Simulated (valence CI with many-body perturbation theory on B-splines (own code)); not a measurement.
Basis-set convergence for Rg105+

Calculated by relativistic CI+MBPT: four valence electrons over a frozen Dirac-Fock core [He], a basis of 9 s, 9 p, 8 d, 6 f, 3 g, 1 h functions for each j, with the one-electron correlation potential Σ1 (screened to all orders), the two-electron term Σ2, the three-electron term Σ3, Breit, model QED; selected single and double excitations, second order for the rest, scaled by the run's own slope (own B-spline code, finite nucleus).

The last digits are not significant, and no measured levels were compared; by estimate large intervals hold to a few tenths of a per cent, small ones and those within an open d or f shell to about a per cent. The start configuration was taken from a lighter ion of the sequence.

The reference run has the lowest level (2s^2 2p1/2^2) J=0 and an ionisation energy of 51128.7 eV. Its largest variational space holds 20000 state functions.

Levels are named by their leading jj configuration (3d3/2^4 stands for four electrons in 3d with j = 3/2), which in mixed levels can hold well under half, so a name can repeat and another be missing. Letters in brackets count levels of one name in rising energy.

Changed runs:
A. basis 6 s, 6 p, 5 d, 3 f, 1 g
B. basis 5 s, 5 p, 4 d, 2 f

Excitation energies of the reference run in eV, and shifts in cm⁻¹:

```tsv
Level	Reference	A	B
(2s^2 2p1/2 2p3/2) J=1	10665	+1637	+1723
(2s^2 2p1/2 2p3/2) J=2	10674	+2003	+2413
(2s 2p1/2^2 2p3/2) J=2	11213	+1441	+823
(2s 2p1/2^2 2p3/2) J=1	11377	+1401	+970
(2s^2 2p3/2^2) J=2	21466	+2674	+2725
(2s^2 2p3/2^2) J=0	21585	+2410	+2524
(2s 2p1/2 2p3/2^2) J=2 [a]	21862	+2232	+1472
(2s 2p1/2 2p3/2^2) J=3	21898	+3363	+3118
(2s 2p1/2 2p3/2^2) J=0	22055	+1764	+1141
(2s 2p1/2 2p3/2^2) J=2 [b]	22088	+2976	+2903
(2s 2p1/2 2p3/2^2) J=1 [a]	22091	+2899	+2535
(2s 2p1/2 2p3/2^2) J=1 [b]	22095	+2838	+2422
Ionisation energy (eV)	51128.7	+0.26	+0.22
```

Time and hardware: 3 timed runs behind this took 4.4 to 15 s of wall time each, on one thread of Arm Neoverse V2. The hosts were shared with other jobs, which can slow a run.
